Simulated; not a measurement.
Isolated molecules relaxed with PBE0-D4/def2-TZVP; ΔE leaves out vibrations. CBS: MP2 limit from def2 TZ/QZ plus the TZ coupled-cluster correction, frozen cores. This one scheme is used for every species. DFT in def2-TZVPP. B3LYP here is the variant with VWN-RPA as its local correlation; programs differ in this. One conformer a species, not always the lowest.

Consider the substitution at a C–Si bond: `C=CC[SiH2]F` + `OCF` → `C=CCOCF` + `F[SiH3]`.

| level | ΔE (kJ/mol) | difference from CCSD(T)/CBS |
| --- | --- | --- |
| r2SCAN-D4 | 84.0 | 1.4 |
| PBE0-D4 | 86.2 | 3.6 |
| B3LYP-D4 | 79.0 | -3.6 |
| ωB97X-V | 76.6 | -6.0 |
| ωB97M-V | 82.2 | -0.4 |
| B2PLYP | 78.1 | -4.5 |
| PBE | 83.0 | 0.4 |
| r2SCAN | 83.7 | 1.1 |
| PBE0 | 84.4 | 1.8 |
| B3LYP | 75.3 | -7.3 |
| CCSD/def2-TZVPP | 78.0 | -4.6 |
| CCSD(T)/def2-TZVPP | 78.7 | -3.9 |
| HF/def2-QZVPP | 65.8 | -16.8 |
| MP2/def2-QZVPP | 88.3 | 5.7 |
| SCS-MP2/def2-QZVPP | 80.4 | -2.2 |
| CCSD/CBS(def2) | 81.8 | -0.8 |
| CCSD(T)/CBS | 82.6 | 0 |

Largest T1 diagnostic among the species: 0.011.

In def2-TZVPP, CCSD(T) changes the Hartree–Fock value by +12.6 kJ/mol (the triples alone add +0.7 kJ/mol) and MP2 changes it by +20.0 kJ/mol. The D4 term adds +3.6 kJ/mol with B3LYP and +1.8 kJ/mol with PBE0; it sums over pairs of atoms, weighted by their polarisabilities, and B3LYP, whose exchange is more repulsive, gets the larger term.

CCSD(T)/CBS has its own doubt, a few kJ/mol and more with outer-core shells, so smaller differences from it don't rank the levels.

Wall-clock times of runs on species here (5 to 13 atoms): PBE0-D4/def2-TZVPP single point (4 runs), 0.55 to 4.6 s each on 2 to 4 threads; PBE0-D4/def2-TZVP vibrational analysis (3 runs), 7.5 to 81 s each on 2 threads, plus one NVIDIA H100 GPU for one of the runs. They ran on AMD EPYC 7R13 or Arm Neoverse V1 (where recorded). Some hosts and some GPUs were shared with other jobs. The program was a development build.
